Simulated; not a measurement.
CH4O2SSi can be A, `O=CS[SiH2]O`, or B, `O=C(S)O[SiH3]`.

Computed with an electronic-structure code on PBE0-D4/def2-TZVP structures; ΔE is electronic, products minus reactants. CBS: MP2 limit from def2 TZ/QZ plus the TZ coupled-cluster correction, frozen cores. DFT in def2-TZVPP. One conformer a species, not always the lowest.

**Question.** Which is lower in electronic energy at CCSD(T)/CBS, and by how much? (An estimate is asked.)

**Answer.** The program gave: A, by 76.9 kJ/mol.

**Question.** Give E(B) − E(A) in kJ/mol with r2SCAN-D4, HF/def2-TZVPP, B2PLYP, MP2/def2-TZVPP, CCSD(T)/def2-TZVPP, PBE0-D4, CCSD/def2-TZVPP. (An estimate is asked.)

**Answer.** The calculation gave: r2SCAN-D4 71.7, HF/def2-TZVPP 54.1, B2PLYP 69.9, MP2/def2-TZVPP 76.4, CCSD(T)/def2-TZVPP 70.4, PBE0-D4 71.8, CCSD/def2-TZVPP 68.2. None reverses the order clearly.

Largest T1 diagnostic: 0.016.

The D4 term adds +3.1 kJ/mol with B3LYP and +1.5 kJ/mol with PBE0; it sums over pairs of atoms, weighted by their polarisabilities, and B3LYP, whose exchange is more repulsive, gets the larger term. In def2-TZVPP, CCSD(T) changes the Hartree–Fock value by +16.3 kJ/mol (the triples alone add +2.2 kJ/mol) and MP2 changes it by +22.3 kJ/mol.

B3LYP here is the variant with VWN-RPA as its local correlation; programs differ in this.

Wall-clock times of runs on species here (9 atoms): PBE0-D4/def2-TZVPP single point (2 runs), 2.4 to 4.6 s each; r2SCAN-D4/def2-TZVPP single point (2 runs), 3.9 to 7.5 s each; PBE0-D4/def2-TZVP vibrational analysis, 92 s; CCSD(T)/def2-TZVPP single point (2 runs), 89 s to 2.8 min each. They ran on 4 threads of Arm Neoverse N1 or Arm Neoverse V2. The hosts were shared with other jobs. The program was a development build.
